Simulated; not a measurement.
`C=N[SiH2][GeH3]` + `BOC=C` → `BO[SiH2][GeH3]` + `C=CN=C`  (formal exchange of groups at the Si–N bond)

Gas-phase electronic energies from the program, PBE0-D4/def2-TZVP geometries. CCSD(T)/CBS adds triple-zeta CCSD(T) − MP2 to the extrapolated MP2 energy (def2 sets, frozen cores). DFT in def2-TZVPP. B3LYP here is the variant with VWN-RPA as its local correlation; programs differ in this. For Ge outer-core shells are correlated without core-valence functions, which leaves a few kJ/mol of doubt a bond. Scalar relativity is left out up to krypton. Each species was taken in one conformer, which may not be the lowest.

```csv
level,ΔE (kJ/mol),difference from CCSD(T)/CBS
r2SCAN-D4,-80.1,2.2
B3LYP-D4,-78.6,3.7
ωB97X-V,-75.8,6.5
PBE0,-76.1,6.2
MP2/def2-TZVPP,-83.7,-1.4
CCSD/def2-TZVPP,-80.9,1.4
CCSD(T)/def2-TZVPP,-81.3,1.0
MP2/def2-QZVPP,-84.4,-2.1
SCS-MP2/def2-QZVPP,-83.1,-0.8
CCSD/CBS(def2),-81.9,0.4
CCSD(T)/CBS,-82.3,0
```

Largest T1 diagnostic among the species: 0.014.

CCSD(T)/CBS has its own doubt, a few kJ/mol and more with outer-core shells, so smaller differences from it don't rank the levels.

Wall times of runs on species here (9 to 11 atoms): PBE0-D4/def2-TZVPP single point (4 runs), 0.9 to 3.5 s each; CCSD(T)/def2-TZVPP single point (4 runs), 11 s to 3.2 min each. They ran on 2 to 4 threads of Arm Neoverse V1 or Arm Neoverse V2 (where recorded). Some hosts were shared, and the program was a development build.
